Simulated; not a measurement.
Reactions of `C#C[SiH](O)[AlH][CH3]`.

Calculated with an electronic-structure code (gas phase, PBE0-D4/def2-TZVP geometries, no zero-point term in ΔE). CCSD(T)/CBS is the MP2 limit (def2-TZVPP, def2-QZVPP) plus CCSD(T) − MP2 in def2-TZVPP, frozen cores. This one scheme is used for every species. Functionals use def2-TZVPP. For Se outer-core shells are correlated without core-valence functions, which leaves a few kJ/mol of doubt a bond. Scalar relativity is left out up to krypton. Each species was taken in one conformer, which may not be the lowest.

```
                                                                        reaction  CCSD/CBS(def2) (kJ/mol)  B2PLYP (kJ/mol)  PBE0-D4 (kJ/mol)
           `C#C[SiH](O)[AlH][CH3]` + `C[SeH]` → `[CH3][AlH][Se]C` + `C#C[SiH2]O`                     -134             -133              -123
             `C#C[SiH](O)[AlH][CH3]` + `C=O` → `C#C[SiH2]O` + `[CH3][AlH][CH]=O`                       10                7                22
        `C#C[SiH](O)[AlH][CH3]` + `C#COC` → `C#CO[CH2][AlH][CH3]` + `C#C[SiH2]O`                      -19              -19               -18
                 `C#C[SiH](O)[AlH][CH3]` + H₂O → `[CH3][AlH][OH]` + `C#C[SiH2]O`                     -152             -162              -135
`C#C[SiH](O)[AlH][CH3]` + `O[SiH](F)F` → `[CH3][AlH][O][SiH](F)F` + `C#C[SiH2]O`                     -185             -188              -163
```

(1) Give the CCSD(T)/CBS values in the same order. (Estimate.)

Largest T1 diagnostic: 0.015, for `C=O`.

## Answers

(1) The calculation gave: -134, 11, -24, -150, -182 kJ/mol.

Wall-clock times of runs on species here (3 to 13 atoms): PBE0-D4/def2-TZVPP single point (12 runs), 0.2 to 4.7 s each; MP2/def2-QZVPP single point (9 runs), 8 to 40 s each; PBE0-D4/def2-TZVP relaxation (12 runs), 0.8 s to 1.9 min each; PBE0-D4/def2-TZVP vibrational analysis (8 runs), 0.8 s to 2.9 min each. They ran on 2 to 4 threads of various Arm Neoverse and Intel Xeon processors (where recorded). Some hosts were shared, so the times are rough. The program was a development build.
